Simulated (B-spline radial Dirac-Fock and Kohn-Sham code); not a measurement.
ΔSCF core binding energies without Breit or QED terms, calculated with a radial atomic solver.

A sound run for neutral actinium, [Rn] 6d1 7s2: The ground state converged in 11 iterations, with total energy -25762.25167 Ha, virial ratio 1.83176 and highest orbital energy -4.69 eV. ΔSCF binding energies: K (1s) 107414.1 eV, L3 (2p3/2) 15929.2 eV, M5 (3d5/2) 3233.0 eV.

A second run, with one unsound setting: The ground state had not converged after 77 iterations, with total energy -25762.19269 Ha, virial ratio 1.83269 and highest orbital energy -3.69 eV. ΔSCF binding energies: K (1s) 107421.2 eV, L3 (2p3/2) 15935.3 eV, M5 (3d5/2) 3237.5 eV (not all states converged, so these are not final).

```
iter   energy (Ha)        error
   1   -25760.45220057  3.10e+00
   2   -25762.09071000  1.44e-01
   3   -25762.09287478  1.43e-01
   4   -25762.09500971  1.43e-01
   5   -25762.09711523  1.42e-01
   6   -25762.09919175  1.41e-01
   7   -25762.10123969  1.40e-01
   8   -25762.10325945  1.39e-01
   9   -25762.10525143  1.38e-01
  17   -25762.12023317  1.31e-01
  25   -25762.13364909  1.24e-01
  33   -25762.14566708  1.18e-01
  41   -25762.15643645  1.12e-01
  49   -25762.16609005  1.06e-01
  57   -25762.17474619  1.01e-01
  65   -25762.18251025  9.58e-02
  73   -25762.18947615  9.10e-02
  77   -25762.19268634  8.87e-02
```

Task: Which fault fits the second run best?
A. speed of light below Z
B. mesh too coarse
C. damping too heavy
D. functional not served

Result: C. The input had damp = 0.995; ndamp = 100: damp is so close to 1 that the orbitals hardly move in each step.
